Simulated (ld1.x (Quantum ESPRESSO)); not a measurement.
Scattering properties, PAW potential for Bi (Z = 83)

```
Element                 : Bi (Z = 83)
Generator               : ld1.x (Quantum ESPRESSO) 7.5
Type                    : PAW
Functional              : BP86
Relativity              : scalar-relativistic
Frozen core             : [Xe] 4f14 5d10
Valence charge          : 5
Reference configuration : 6s1 6p4
Partial waves           : 6s (bound): rcut 1.45, rcutus 1.85 bohr; 6s channel at 3.65 Ry: rcut 1.45, rcutus 1.85 bohr; 6p (bound): rcut 2.35, rcutus 2.60 bohr; 6p channel at -0.05 Ry: rcut 2.35, rcutus 2.60 bohr
Local potential         : all-electron potential smoothed inside 2.20 bohr (lloc = -1)
Core correction         : Bessel-smoothed model core inside 1.00 bohr
Augmentation charge     : PSQ, inside the norm-conserving radii
```

The phase is arctan(r·u′/u) with u = r·R(r), unwrapped; energies in Ry, scanned from -3 to 5 Ry. A pole is an energy at which the radial function vanishes at the test radius. The pseudo phase is shifted by a multiple of π to meet the all-electron one at the reference energy, and phase errors are pseudo minus all-electron; the curves can meet again beyond the range given. Levels narrower than the energy grid can be missing from the lists of poles.

Task: For each channel, where are the poles, and over which energies does the pseudopotential scatter like the atom?

Result:

| channel | radius (bohr) | reference energy (Ry) | poles, all-electron | poles, pseudo | unbroken range about the reference energy with phases within 0.05 rad | phase error 1 Ry above the reference energy (rad) |
| --- | --- | --- | --- | --- | --- | --- |
| s | 2.86 | -1.15 | -0.46 | -0.46 | the whole range | -0.000 |
| p | 2.86 | -0.40 | 1.05 | 1.05, 4.92 | below 3.1 | -0.000 |

Note: ghost state, extra bound levels that the all-electron valence spectrum of the same l lacks: d at -2.39 eV. A true bound ghost makes a file unfit for plane-wave use.

Phases in the p channel:

| E (Ry) | all-electron | pseudo |
| --- | --- | --- |
| -3.00 | 1.331 | 1.331 |
| -2.52 | 1.298 | 1.298 |
| -2.04 | 1.246 | 1.246 |
| -1.56 | 1.154 | 1.153 |
| -1.08 | 0.933 | 0.933 |
| -0.60 | 0.101 | 0.101 |
| -0.12 | -1.084 | -1.084 |
| 0.36 | -1.409 | -1.409 |
| 0.84 | -1.535 | -1.535 |
| 1.32 | -1.609 | -1.610 |
| 1.80 | -1.667 | -1.669 |
| 2.28 | -1.724 | -1.730 |
| 2.76 | -1.796 | -1.814 |
| 3.24 | -1.909 | -1.983 |
| 3.72 | -2.148 | -2.682 |
| 4.20 | -2.884 | -4.272 |
| 4.68 | -3.963 | -4.623 |

Timing: the calculation behind this took 0.96 s of wall time on one thread (processor not recorded).
